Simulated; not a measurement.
Values are calculated unless marked as measured or tabulated.
All-electron atom: Ra LIV in [Ar] 3d10 4s2 4p5.

Code: a radial shooting solver on a logarithmic mesh with Libxc functionals. Model: scalar-relativistic Kohn-Sham, exchange-only LDA, spin-polarised, spherical densities, point nucleus; open shells are filled with parallel spins first (spin-orbit coupling, left out, can overturn this in heavy ions).

Energy parts (eV):
part                   energy
total              -621036.19
kinetic             727214.60
electron-nucleus  -1454180.52
Hartree             114159.24
exchange             -8229.52

Orbitals (lengths in bohr, moments of r in powers of bohr; <r^-3> diverges for s and p1/2; r(90%) holds 90 % of the orbital's charge):
orbital,occ.,eigenvalue (eV),<r^-3>,<1/r>,r(90%),<r^2>
1s up,1,-107062.8,-,113.7,0.0268,0.0002961
1s down,1,-107061.4,-,113.7,0.0268,0.0002961
2s up,1,-22026.14,-,26.79,0.0953,0.004440
2s down,1,-22025.24,-,26.78,0.0953,0.004440
2p up,3,-19014.29,39500,22.85,0.0920,0.003885
2p down,3,-19013.08,39490,22.85,0.0920,0.003885
3s up,1,-7508.311,-,10.05,0.228,0.02772
3s down,1,-7506.992,-,10.05,0.228,0.02771
3p up,3,-6655.805,9776,8.940,0.236,0.02898
3p down,3,-6654.348,9778,8.941,0.236,0.02897
3d up,5,-5896.093,1134,8.338,0.220,0.02373
3d down,5,-5894.764,1135,8.339,0.220,0.02373
4s up,1,-3580.918,-,4.885,0.439,0.1084
4s down,1,-3576.063,-,4.886,0.439,0.1084
4p up,3,-3263.024,3354,4.458,0.460,0.1178
4p down,2,-3258.166,3354,4.458,0.460,0.1179

The highest occupied level is 4p down at -3258.2 eV. Summed over all electrons, <r^2> = 1.305 bohr^2, which gives a Langevin (diamagnetic) susceptibility term of -1.03 x 10^-6 cm^3/mol. Spin moment in Bohr magnetons: 1. The density falls to 0.001 e/bohr^3 at r = 0.83 bohr. For comparison, the ionisation energy in NIST's Atomic Spectra Database is 3224 eV (theoretical). In exact Kohn-Sham theory the highest level is minus the ionisation energy, but local and semilocal functionals leave it too shallow, through self-interaction and a potential that decays too fast; potentials with the right tail come closer.

Cost: the run behind this took 0.18 s of wall time on one thread (processor not recorded).
